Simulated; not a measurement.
C5H9NO, charge +1, doublet, geometry from GFN2-xTB (a state made from the parent by changing its charge; the spin is typed, not shown lowest). Base run: PBE0/3-21G.

Input for the program:
Input:
```yaml
crystal:
  periodic: [false, false, false]
  atoms:
    - {symbol: C, position_ang: [2.08290251, -0.15773836, 0.01506926]}
    - {symbol: N, position_ang: [0.71310419, 0.16101625, -0.05748051]}
    - {symbol: C, position_ang: [0.15602674, 1.20233856, -0.82941083]}
    - {symbol: C, position_ang: [-1.35453176, 0.98002381, -0.83561479]}
    - {symbol: C, position_ang: [-1.60167369, -0.11405323, 0.19573197]}
    - {symbol: C, position_ang: [-0.25587254, -0.68109197, 0.53584027]}
    - {symbol: O, position_ang: [0.04927917, -1.63159654, 1.18746586]}
    - {symbol: H, position_ang: [2.70299919, 0.73037302, -0.11236168]}
    - {symbol: H, position_ang: [2.37245598, -0.87291823, -0.77098774]}
    - {symbol: H, position_ang: [2.27762806, -0.66757728, 0.96513872]}
    - {symbol: H, position_ang: [0.59395564, 1.24007247, -1.83703516]}
    - {symbol: H, position_ang: [0.41594103, 2.17568508, -0.37720793]}
    - {symbol: H, position_ang: [-1.90850096, 1.89099173, -0.60556424]}
    - {symbol: H, position_ang: [-1.68257862, 0.66808200, -1.83045620]}
    - {symbol: H, position_ang: [-2.03019542, 0.27501777, 1.12557977]}
    - {symbol: H, position_ang: [-2.28877504, -0.89094107, -0.14416402]}
basis:
  gaussian:
    orbitals: 3-21G.json
hamiltonian:
  xc: pbe0
total_charge: 1
magnetization: {spin_polarized: true, initial_magnetization: 1}
```
The basis file holds 3-21G in the JSON format of the Basis Set Exchange.

Each row names what was changed in the base input (with any setting that the change needs).

```json
[
 {"change": "base", "ΔE vs base (kcal/mol)": "0.000"},
 {"change": "lower_state_search = light", "ΔE vs base (kcal/mol)": "0.000"},
 {"change": "forces = on", "ΔE vs base (kcal/mol)": "0.000"},
 {"change": "final_grid = 10, 20, 41", "ΔE vs base (kcal/mol)": "0.000"},
 {"change": "point_charge = charge:0.5 position_ang:4.9228, 3.1212, -0.9864", "ΔE vs base (kcal/mol)": "31.80"},
 {"change": "fitting.mean_field = cc-pVTZ-JKFIT", "ΔE vs base (kcal/mol)": "-0.059"},
 {"change": "point_charge = charge:-1.0 position_ang:-5.1087, -1.4287, -2.1303", "ΔE vs base (kcal/mol)": "-59.69"},
 {"change": "accuracy = high", "ΔE vs base (kcal/mol)": "0.015"},
 {"change": "final_grid = 4, 8, 17", "ΔE vs base (kcal/mol)": "0.516"},
 {"change": "nuclear_model = gaussian", "ΔE vs base (kcal/mol)": "0.018"},
 {"change": "fitting.mean_field = def2-universal-JKFIT", "ΔE vs base (kcal/mol)": "-0.121"}
]
```
